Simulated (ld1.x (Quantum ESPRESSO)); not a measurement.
## Pseudopotential generation for Lr: RRKJ, PBEsol, scalar-relativistic.

```json
{
  "Element": "lawrencium (Lr)",
  "Generator": "ld1.x (Quantum ESPRESSO) 7.5",
  "Type": "norm-conserving RRKJ (Kleinman–Bylander form)",
  "Functional": "PBEsol",
  "Relativity": "scalar-relativistic",
  "Frozen core": "[Xe] 4f14 5d10",
  "Valence charge": "25",
  "Reference configuration": "5f13 6s2 6p6 6d1 7s2 7p1",
  "Partial waves": "6p (bound): rc 1.75 bohr; 6d (bound): rc 2.75 bohr; 5f (bound): rc 1.00 bohr; 6s (bound): rc 1.05 bohr",
  "Local potential": "the s channel",
  "Core correction": "Bessel-smoothed model core inside 0.55 bohr"
}
```

Occupied shells without a wave of their own: 7p, 7s. They enter only through the test configuration that unscreens the potential, and ld1.x also counts them in the model core charge.

All-electron outer shells of the reference configuration (PBEsol, scalar-relativistic, ld1.x):

```json
{"shell": "5p", "level (eV)": "-328.33", "outermost node (bohr)": "0.34", "outermost maximum (bohr)": "0.58"}
{"shell": "5d", "level (eV)": "-166.80", "outermost node (bohr)": "0.36", "outermost maximum (bohr)": "0.64"}
{"shell": "6s", "level (eV)": "-78.17", "outermost node (bohr)": "0.62", "outermost maximum (bohr)": "1.07"}
{"shell": "6p", "level (eV)": "-35.63", "outermost node (bohr)": "0.72", "outermost maximum (bohr)": "1.30"}
{"shell": "5f", "level (eV)": "-19.57", "outermost node (bohr)": "0.35", "outermost maximum (bohr)": "0.76"}
{"shell": "7s", "level (eV)": "-7.27", "outermost node (bohr)": "1.38", "outermost maximum (bohr)": "2.73"}
{"shell": "6d", "level (eV)": "-4.20", "outermost node (bohr)": "0.85", "outermost maximum (bohr)": "1.90"}
{"shell": "7p", "level (eV)": "-2.03", "outermost node (bohr)": "1.79", "outermost maximum (bohr)": "4.02"}
```

What the tests gave:

```json
{
 "Cutoffs needed": "200 Ry and over 300 Ry (the cutoffs (Ry, on a coarse ladder) from which the occupation-weighted sum of valence levels, in a spherical-Bessel basis at the reference potential, stays within 10 and 1 mRy of its value at 400 Ry)",
 "Ghost test": "no extra level below or beside the all-electron valence levels (p, d, f, s tested) (spherical-Bessel basis up to 400 Ry, 20 bohr box)",
 "Largest excitation error": "-1089 meV (all-electron minus pseudo) for 5f14 6s2 6p6 6d0 7s1 7p0, out of 7 test configurations"
}
```

ld1.x takes every shell without a wave as core, so the model core holds the 7p, 7s electrons as well and exchange and correlation see them twice. This cancels in the reference configuration, but the file is broken for other ones, and its errors say nothing about a proper core correction.

Generation and tests took about 3.9 s on one core of a shared server CPU.
